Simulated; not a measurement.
Pa X, configuration [Hg] 6p2 (the NIST ground configuration). Method: Dirac Kohn-Sham, exchange-only PBE, spin-unpolarised, spherical densities, finite nucleus; open shells fill j = l - 1/2 first; Fermi nuclear charge, rms radius 5.6995 fm; computed with a radial shooting solver on a logarithmic mesh with Libxc functionals.

Normalised radial functions P(r) = r R(r) (large component), r in bohr:

r	5p3/2	6s1/2	6p3/2
0.002346	0.0135	0.1141	0.0066
0.002709	0.0174	0.1215	0.0085
0.003129	0.0224	0.1283	0.0110
0.003613	0.0287	0.1343	0.0141
0.004173	0.0367	0.1388	0.0180
0.004819	0.0467	0.1415	0.0229
0.00561	0.0599	0.1415	0.0294
0.006479	0.0754	0.1380	0.0370
0.007483	0.0942	0.1305	0.0463
0.008642	0.1169	0.1179	0.0574
0.009981	0.1438	0.0996	0.0706
0.01153	0.1749	0.0750	0.0858
0.01331	0.2100	0.0438	0.1031
0.01537	0.2484	0.0062	0.1219
0.01775	0.2886	-0.0366	0.1416
0.0205	0.3279	-0.0827	0.1608
0.02368	0.3625	-0.1287	0.1778
0.02757	0.3882	-0.1720	0.1902
0.03184	0.3953	-0.2016	0.1936
0.03677	0.3782	-0.2134	0.1849
0.04246	0.3294	-0.2007	0.1607
0.04904	0.2435	-0.1588	0.1182
0.05664	0.1192	-0.0867	0.0568
0.06541	-0.0379	0.0105	-0.0205
0.07554	-0.2126	0.1199	-0.1062
0.08724	-0.3793	0.2210	-0.1875
0.1007	-0.5034	0.2877	-0.2471
0.1173	-0.5464	0.2930	-0.2659
0.1355	-0.4719	0.2194	-0.2262
0.1564	-0.2755	0.0730	-0.1262
0.1807	0.0200	-0.1173	0.0215
0.2086	0.3546	-0.2988	0.1853
0.241	0.6401	-0.4080	0.3195
0.2783	0.7826	-0.3919	0.3756
0.3214	0.7143	-0.2333	0.3203
0.3712	0.4222	0.0348	0.1517
0.4286	-0.0397	0.3313	-0.0934
0.495	-0.5628	0.5513	-0.3449
0.5763	-1.0392	0.6000	-0.5250
0.6656	-1.3091	0.4307	-0.5429
0.7686	-1.3558	0.0838	-0.3844
0.8877	-1.2043	-0.3462	-0.0776
1.025	-0.9320	-0.7377	0.3014
1.184	-0.6306	-0.9880	0.6542
1.367	-0.3715	-1.0475	0.8921
1.579	-0.1885	-0.9312	0.9647
1.824	-0.0811	-0.7059	0.8760
2.106	-0.0290	-0.4572	0.6798
2.452	-0.0078	-0.2413	0.4381
2.832	-0.0018	-0.1087	0.2417
3.27	-0.0003	-0.0396	0.1097
3.777	0.0000	-0.0113	0.0401
4.362	0.0000	-0.0025	0.0115
5.037	0.0000	-0.0004	0.0025

5p3/2: eigenvalue -299.23 eV, 3 radial nodes at r = 0.0633, 0.179, 0.424 bohr, <r> = 0.785 bohr, 90 % of the charge inside 1.11 bohr. 6s1/2: eigenvalue -149.98 eV, 5 radial nodes at r = 0.0157, 0.0645, 0.166, 0.365, 0.791 bohr, <r> = 1.39 bohr, 90 % of the charge inside 1.94 bohr. 6p3/2 (empty): eigenvalue -118.14 eV, 4 radial nodes at r = 0.0631, 0.177, 0.407, 0.915 bohr, <r> = 1.64 bohr, 90 % of the charge inside 2.29 bohr.

The run behind this took 0.18 s of wall time on one thread (processor not recorded).
